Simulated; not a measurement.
Basis-set series for C₃H₉In (`C[CH](C)[InH2]`). The species carries charge 0 and has multiplicity 1. In: def2 effective core potential. All single points use the PBE0-D4/def2-TZVP geometry.

```xyz
13

C     0.092   -1.141   -0.947
C     0.319   -0.244    0.263
C    -0.925   -0.185    1.140
In    0.896    1.764   -0.362
H    -0.220   -2.147   -0.635
H    -0.698   -0.752   -1.597
H     0.992   -1.260   -1.558
H     1.148   -0.646    0.852
H    -1.775    0.256    0.610
H    -0.769    0.396    2.054
H    -1.234   -1.193    1.449
H     2.364    2.533    0.144
H    -0.189    2.622   -1.412
```

```
functional       basis  functions  energy (Eh)  HOMO (eV)  LUMO (eV)
   PBE0-D4    def2-SVP        113   -309.59122      -6.75      -1.51
   PBE0-D4  def2-TZVPP        269   -309.72940      -6.76      -1.57
   ωB97M-V    def2-SVP        113   -309.59031      -8.85       0.03
   ωB97M-V  def2-TZVPP        269   -309.73871      -8.88      -0.14
```

Q: Give the rows for def2-QZVPP. (An estimate is asked.)

A: Computed: 
```csv
functional,basis,functions,energy (Eh),HOMO (eV),LUMO (eV)
PBE0-D4,def2-QZVPP,523,-309.73811,-6.77,-1.57
ωB97M-V,def2-QZVPP,523,-309.74758,-8.89,-0.18
```

Wall times of runs on this molecule (13 atoms): PBE0-D4/def2-SVP single point, 2.9 s; PBE0-D4/def2-TZVP vibrational analysis, 10 min. They ran on 2 threads (processor not recorded). The program was a development build.
